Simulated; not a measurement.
Basis sets compared for SiMe2(OiPr)2 (C8H20O2Si). Total charge 0; singlet. Geometry r2SCAN-D4/def2-SVP. The program on 2 threads of AMD EPYC 7R13 on a shared host and a share (18 GiB) of an NVIDIA H100 80GB HBM3; times are rough, and most runs start from earlier orbitals.

Cartesian coordinates in Å:
```
Si -0.9583 0.4303 0.1318
C -1.6764 1.1559 1.6944
H -2.3541 1.9882 1.4432
H -0.8840 1.5596 2.3451
H -2.2561 0.4180 2.2726
C -2.2882 -0.2958 -0.9609
H -2.9642 0.4939 -1.3280
H -2.8980 -1.0416 -0.4251
H -1.8444 -0.7921 -1.8387
O 0.2068 -0.7227 0.4707
C 0.3483 -1.5252 1.6351
C 1.7760 -2.0437 1.6653
C -0.6772 -2.6518 1.6325
H 0.1812 -0.8962 2.5352
H 1.9673 -2.6672 0.7772
H 1.9598 -2.6485 2.5668
H 2.4869 -1.2041 1.6534
H -1.7046 -2.2535 1.6428
H -0.5579 -3.2658 0.7251
H -0.5579 -3.3013 2.5142
O -0.1778 1.6559 -0.6784
C 1.0751 1.5890 -1.3550
C 1.4256 3.0007 -1.7919
C 1.0126 0.6134 -2.5232
H 1.8423 1.2273 -0.6409
H 0.6708 3.3739 -2.5029
H 2.4129 3.0299 -2.2787
H 1.4401 3.6764 -0.9237
H 0.8080 -0.4070 -2.1627
H 0.2163 0.9106 -3.2256
H 1.9691 0.5937 -3.0697
```

Single mean-field runs in def2-TZVP are fitted with def2-universal-jkfit.

Binding counts from free atoms (Si triplet, C triplet, H doublet, O triplet) in the same basis, without a counterpoise term.

```json
{"level": "PBE-D4/def2-SVP", "functions": "258", "energy (Eh)": "-755.7708", "HOMO (eV)": "-5.81", "LUMO (eV)": "0.53", "binding per atom (eV)": "4.24", "wall time": "6.5 s"}
{"level": "PBE0-D4/def2-SVP", "functions": "258", "energy (Eh)": "-755.8709", "HOMO (eV)": "-7.31", "LUMO (eV)": "1.37", "binding per atom (eV)": "4.19", "wall time": "6 s"}
```

Task: Estimate the rows for PBE-D4/def2-TZVP (with forces), PBE0-D4/def2-TZVP (with forces).

Result: 
```json
{"level": "PBE-D4/def2-TZVP (with forces)", "functions": "467", "energy (Eh)": "-756.4063", "HOMO (eV)": "-5.98", "LUMO (eV)": "0.03", "binding per atom (eV)": "4.22", "wall time": "8 s"}
{"level": "PBE0-D4/def2-TZVP (with forces)", "functions": "467", "energy (Eh)": "-756.4951", "HOMO (eV)": "-7.41", "LUMO (eV)": "0.82", "binding per atom (eV)": "4.16", "wall time": "6 s"}
```
